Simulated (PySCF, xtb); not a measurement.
C₄H₆BFO, SMILES O=C1CCCB1F. Other conformers were not sampled.

Harmonic wavenumbers (cm⁻¹) from GFN2-xTB (xtb 6.7.1) at its own minimum, in rising order: 69, 156, 245, 260, 418, 478, 536, 558, 661, 745, 823, 912, 968, 988, 1044, 1085, 1100, 1158, 1185, 1248, 1267, 1313, 1373, 1430, 1440, 1499, 1749, 2951, 2958, 2991, 3003, 3012, 3013.

Task: What does PySCF 2.14.0 with B3LYP-D3(BJ)/def2-SVP give at its own minimum? (An estimate is asked for; the answer gives what the named calculation found.)

Result: 84, 177, 253, 305, 417, 485, 545, 568, 662, 756, 838, 880, 910, 992, 1009, 1074, 1115, 1183, 1219, 1265, 1290, 1328, 1387, 1417, 1460, 1483, 1820, 2985, 3007, 3043, 3096, 3099, 3105. Paired by order, the mean absolute difference is 29 cm⁻¹ and the zero-point energies are 61.0 and 61.8 kcal/mol.
